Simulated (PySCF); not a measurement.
A side-by-side comparison of computed properties.

First species: C₃H₇N.
SMILES: `C=NCC`

Second species: C4H12OSi2.
InChI=1S/C4H12OSi2/c6-5-7-4-2-1-3-4/h4H,1-3,7H2,6H3

Levels: PBE0/def2-SVPD for dipole moment, HOMO energy, LUMO energy, HOMO–LUMO gap, static isotropic polarisability and electronic spatial extent ⟨r²⟩ about the centre of nuclear charge; TDDFT PBE0/def2-SVPD for lowest singlet excitation; TDA PBE0/def2-SVPD for lowest triplet excitation (Tamm–Dancoff); GFN2-xTB for rotational constant A and rotational constant C. Geometries: GFN2-xTB. All species are isolated and taken at one optimised geometry, non-relativistic unless stated. Electronic properties by PySCF.

The conformers computed, where there is a choice (atom-mapped SMILES and torsion angles):
- `[CH2:1]=[N:2][CH2:3][CH3:4]`: C1–N2–C3–C4 -122°
- `[SiH3:1][O:2][SiH2:3][CH:4]1[CH2:5][CH2:6][CH2:7]1`: Si1–O2–Si3–C4 -4°, O2–Si3–C4–C5 171°

Which of the two has the higher HOMO energy, and by how much?

The first: -7.21 eV against -7.67 eV, a difference of 0.46 eV.

Which has the higher HOMO–LUMO gap?

The second: 7.72 eV against 6.95 eV, a difference of 0.77 eV.

Which has the higher LUMO energy?

The second: 0.05 eV against -0.26 eV, a difference of 0.31 eV.

Which of the two has the higher T1 energy, and by how much?

The second: 6.37 eV against 4.04 eV, a difference of 2.33 eV.

Which of the two has the higher rotational constant C, and by how much?

The first: 4.483 GHz against 0.769 GHz, a difference of 3.714 GHz.

Which has the higher dipole moment?

The first: 1.39 D against 1.01 D, a difference of 0.38 D.

Which of the two has the higher ⟨r²⟩, and by how much?

The second: 1555 bohr² against 332 bohr², a difference of 1223 bohr².

Which has the higher rotational constant A?

The first: 25.023 GHz against 4.006 GHz, a difference of 21.017 GHz.

On the first: The vertical singlet–triplet gap S1 − T1 is 0.86 eV (TDDFT singlet less Tamm–Dancoff triplet; S1: HOMO→LUMO, weight 0.99; T1: HOMO→LUMO, weight 0.97). The 8 singlets span 4.90 to 8.54 eV, and their oscillator strengths add up to 0.54.

On the second: The principal polarisabilities are 87.3, 95.2 and 111.1 au; their mean is the isotropic value. A dipole of 1.01 D is allowed in C1, and pure rotational transitions are dipole-allowed.

Cost: of two timed runs behind this (TDDFT PBE0/def2-SVPD; inputs of 11 to 19 atoms), the shorter needed 18 s of wall time and the longer 54 s, on one thread of Arm Neoverse N1 or Arm Neoverse V1. The hosts were shared with other jobs, which can slow a run.
